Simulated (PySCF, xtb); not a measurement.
Si(H)(I)(Me)2 (C2H7ISi), SMILES [SiH](C)(I)C.

Harmonic wavenumbers (cm⁻¹) from GFN2-xTB in xtb at its own minimum, in rising order: 116, 124, 138, 152, 198, 370, 612, 644, 712, 771, 803, 842, 842, 853, 1377, 1379, 1475, 1479, 1479, 1484, 2290, 3025, 3032, 3034, 3037, 3039, 3043.

### Question
What does PySCF 2.14.0 with PBE-D3(BJ)/def2-SVP give at its own minimum? (Estimate from the structure and the level; the computed values follow.)

### Answer
150, 159, 161, 174, 215, 331, 600, 634, 668, 679, 753, 831, 850, 874, 1211, 1217, 1369, 1376, 1378, 1389, 2163, 2974, 2974, 3073, 3074, 3091, 3092. Paired by order, the mean absolute difference is 58 cm⁻¹ and the zero-point energies are 52.0 and 50.7 kcal/mol.
